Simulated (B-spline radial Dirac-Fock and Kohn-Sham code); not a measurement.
## How core holes in Ac⁺ decay

System: the Ac⁺ ion, configuration [Rn] 5f1 7s1 (not the ground configuration).

Level of theory: a relativistic independent-particle model: LDA orbitals of the hole state, radiative multipoles to third order, Auger rates from the Coulomb interaction with a continuum orbital, Dirac-Fock energies; a radial B-spline solver.

Partial widths are in eV. Coster-Kronig decay leaves a hole in the same principal shell; its rates are the weakest part of the model, often 1.5 to 2.5 times too large and more for N holes. Holes without an open Auger channel, or with an unreliable SCF state, are not listed.

```
hole  radiative  Auger  Coster-Kronig  total  fluorescence yield  lifetime (fs)
   K       79.5   1.95              0   81.4               0.976        0.00808
  L1       2.07   2.19           11.3   15.5               0.133         0.0424
  L2       3.58   3.08          0.832   7.49               0.478         0.0879
  L3       3.06   4.42              0   7.47               0.409         0.0881
  M1     0.0935   1.54           17.6   19.2             0.00487         0.0343
  M2      0.103   1.65           12.6   14.4             0.00714         0.0458
  M3      0.113   2.24           8.83   11.2              0.0101         0.0588
  M4      0.143   3.05          0.215   3.40              0.0421          0.193
  M5      0.133   3.24              0   3.38              0.0395          0.195
  N1    0.00493  0.372           13.5   13.9            0.000355         0.0474
  N2    0.00642  0.402           13.0   13.4            0.000478         0.0490
  N3    0.00450  0.449           8.68   9.13            0.000493         0.0721
  N4    0.00333  0.558           5.53   6.09            0.000547          0.108
  N5    0.00263  0.637           5.66   6.30            0.000418          0.105
  N6   8.03e-05  0.141              0  0.141                   ?              ?
  N7   7.33e-05  0.149              0  0.149            0.000491           4.41
```

Question: What are the fluorescence yield and the lifetime of the N6 hole?

Answer: The yield is the radiative width over the total, 0.000568, and the lifetime is ħ/Γ = 4.66 fs.

Values without a named source are computed, but for edge energies of neutral atoms, which are taken from tables.
